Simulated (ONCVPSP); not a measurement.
## Cutoff test, carbon (C), ONCV

C, optimised norm-conserving Vanderbilt (ONCV), made with ONCVPSP 4.0.1 (PW91, scalar-relativistic). Core [He], reference 2s2 2p1 (charge +1). Waves: 2s: rc 1.35 bohr, ncon 3, nbas 7, qcut 4.9 1/bohr, 2 projectors, debl 3.4 Ha; 2p: rc 2.65 bohr, ncon 4, nbas 9, qcut 6.1 1/bohr, 2 projectors, debl 3 Ha. Local part: polynomial inside 1.05 bohr (lpopt 5, dvloc0 3 Ha). Core correction: Teter function, fcfact 4.75, rcfact 1.45.

For each optimised wave give the share of its norm inside rc, the residual kinetic energy above qcut (Ha) and the cutoffs (Ha) for errors of 10, 1, 0.1 and 0.01 mHa per electron.

```tsv
wave	norm inside rc	residual KE	10 mHa	1 mHa	0.1 mHa	0.01 mHa
2s	0.488	1.3e-03	6.7	13.0	71.0	not reached
s projector 2	0.075	4.3e-03	10.3	15.5	57.9	97.3
2p	0.920	1.7e-08	8.2	10.8	13.0	14.9
p projector 2	0.206	1.3e-06	11.5	13.9	15.7	17.2
```

The occupied waves need 13 Ha and 71 Ha for 1 and 0.1 mHa. Its largest configuration-test error is +694 meV.

Timing: the ONCVPSP run behind this took 1.9 s of wall time on one thread (processor not recorded).
